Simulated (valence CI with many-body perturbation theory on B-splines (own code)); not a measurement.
# Sensitivity of CI+MBPT for Rf⁴⁰⁺

Computed by configuration interaction combined with many-body perturbation theory (CI+MBPT): four valence electrons over a frozen Dirac-Fock core [Kr] 4d10 4f14, a basis of 6 s, 6 p, 5 d, 3 f, 1 g functions for each j, with the one-electron correlation potential Σ1, the two-electron term Σ2, the three-electron term Σ3, Breit, model QED; selected CI, second order for the rest, scaled by the run's own slope (own B-spline code, finite nucleus).

The last digits are not significant, and no measured levels were compared; by estimate large intervals hold to a few tenths of a per cent, small ones and those within an open d or f shell to about a per cent. The list stops below the first excitations out of the core. The start configuration was taken from a lighter ion of the sequence.

The reference run has the lowest level (5s^2 5p1/2^2) J=0 and an ionisation energy of 1662.03 eV. Its largest variational space holds 6223 state functions.

Levels are named by their leading jj configuration (3d3/2^4 stands for four electrons in 3d with j = 3/2), which in mixed levels can hold well under half, so a name can repeat and another be missing.

Changed runs:
A. natural orbitals for correlation on → off; Breit term on → off
B. averaging of valence orbitals over low configurations on → off
C. three-electron term on → off
D. scale of Σ2 1 → -1 (bad on purpose)

Excitation energies of the reference run in cm⁻¹, and shifts in cm⁻¹:

```csv
Level,Reference,A,B,C,D
(5s^2 5p1/2 5p3/2) J=1,1280870,+14034,+19,-297,-9739
(5s^2 5p1/2 5p3/2) J=2,1306570,+14236,+8.8,-202,-8267
(5s 5p1/2^2 5p3/2) J=2,2032990,+5464,+32,-367,-13574
(5s 5p1/2^2 5p3/2) J=1,2118690,+5710,+8.2,-182,+2159
Ionisation energy (eV),1662.03,+3.03,+0.0067,+0.09,-2.26
```

Timing: 5 timed runs behind this took 71 to 74 s of wall time each (median 72 s), on one thread of Arm Neoverse V1. The hosts were shared with other jobs, which can slow a run.
